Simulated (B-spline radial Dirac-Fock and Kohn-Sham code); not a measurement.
How the binding energies of Th³³⁺ add up

System: thorium as Th³³⁺ in the configuration 1s2 2s2 2p6 3s2 3p6 3d10 4s2 4p6 4d10 4f11; nuclear rms radius 5.7848 fm (A = 232).

Input file task.json (cfg lists n, l and occupation; rrms is the nuclear radius in fm):

```json
{"items": [{
  "Z": 90,
  "q": 33,
  "cfg": [[1, 0, 2], [2, 0, 2], [2, 1, 6], [3, 0, 2], [3, 1, 6], [3, 2, 10], [4, 0, 2], [4, 1, 6], [4, 2, 10], [4, 3, 11]],
  "A": 232,
  "rrms": 5.7848,
  "do": ["binding"]
}]}
```

Command: `python xray_run.py task.json out`

The computed values come from a radial B-spline solver: Dirac-Fock energy differences between relaxed states, corrected for Breit and QED terms. Electron correlation is not included. Energies are counted from the vacuum level.

All terms are in eV, carry their sign (relaxation lowers the binding energy) and add up to the binding energy; ⟨r⟩ is the mean radius of the orbital in the initial state.

```
subshell  −ε (Koopmans)  relaxation    Gaunt  retardation      QED  binding energy  ⟨r⟩ (bohr)
       K       111522.5      -83.13  -491.15        47.11  -236.92        110758.4       0.014
      L1        21712.4      -43.03   -59.46         4.59   -38.70         21575.7       0.058
      L2        20935.9      -48.49  -100.41         9.82    -2.68         20794.2       0.048
      L3        17496.1      -43.03   -64.61        15.15    -4.97         17398.6       0.057
      M1         6300.6      -18.29   -12.17         0.96    -9.19          6261.9       0.152
      M2         5949.9      -19.66   -20.34         1.69    -0.94          5910.7       0.143
      M3         5149.7      -16.99   -12.80         3.13    -1.37          5121.7       0.160
      M4         4595.3      -20.15    -9.44         0.95     0.59          4567.3       0.139
      M5         4432.2      -19.24    -6.78         1.04     0.18          4407.4       0.144
      N1         2352.4       -3.88    -3.32         0.30    -2.55          2342.9       0.326
      N2         2193.8       -4.03    -5.35         0.47    -0.25          2184.6       0.324
      N3         1974.4       -3.14    -3.26         0.86    -0.37          1968.5       0.355
      N4         1719.4       -3.42    -2.12         0.23     0.14          1714.2       0.349
      N5         1677.3       -3.13    -1.45         0.26     0.04          1673.0       0.358
    N6,7         1346.8       -3.72    -0.33         0.03     0.10          1342.9       0.343
```

For the deepest level, K (1s), the Breit terms make up -0.401 % of the binding energy, QED -0.214 % and orbital relaxation -0.075 %.

Spin-orbit splittings: 2p 3395.6 eV, 3p 789.0 eV, 3d 159.9 eV, 4p 216.1 eV, 4d 41.17 eV.

Going to the tabulated ground configuration of the next ion removes an electron from N6,7 (4f), computed at 1342.9 eV. NIST lists 1310 ± 60 eV as the ionisation energy of this species (theoretical), -32.86 eV from the computed value, within the stated uncertainty.
